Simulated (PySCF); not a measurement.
BrGe, charge +1, singlet, at a GFN2-xTB geometry (a state made from the parent by changing its charge). Base run: PySCF with HF/pcseg-1.

The PySCF input:
```python
from pyscf import gto, scf

mol = gto.M(
    atom='''
Ge   -0.00000000   -0.00000000   -1.16424667
Br    0.00000000    0.00000000    1.06445410
''',
    basis='pcseg-1',
    charge=1,
    verbose=4,
)

mf = scf.RHF(mol)
mf.kernel()
mo_i, mo_e, stable_i, stable_e = mf.stability(internal=True, external=True, return_status=True, nroots=6, tol=1e-6)
print('internally stable:', stable_i, ' externally stable:', stable_e)
if not stable_e:
    umf = mf.to_uhf() if not hasattr(mf, 'xc') else mf.to_uks()
    umf.scf_summary = {}
    umf.kernel(umf.make_rdm1(mo_e, umf.mo_occ))
```

The bond that is stretched is that between atoms 1 and 2. A test that says stable can miss a lower solution.

Each row names what was changed in the base input (with any setting that the change needs).

```csv
change,ΔE vs base (eV),<S^2>,E after following the instability (Eh),<S^2> there,HOMO-LUMO gap (eV),stability test says,outcome
base,0.00,0.000,-,-,11.52,stable,converged
bond × 1.25,1.54,0.000,-,-,8.73,stable,converged
bond × 1.5,3.51,0.000,-4646.84358,0.84,7.18,external instability,converged
bond × 1.8,5.15,0.000,-4646.83788,0.99,5.38,external instability,converged
bond × 2.2,6.38,0.000,-4646.83716,1.01,3.68,external instability,converged
bond × 3.0,-,-,-,-,-,-,not converged
```

Where a bond breaks into two radicals, a solution with restricted orbitals usually stops being the lowest and lies too high; an unrestricted one lies lower at the price of spin contamination, which <S^2> shows.
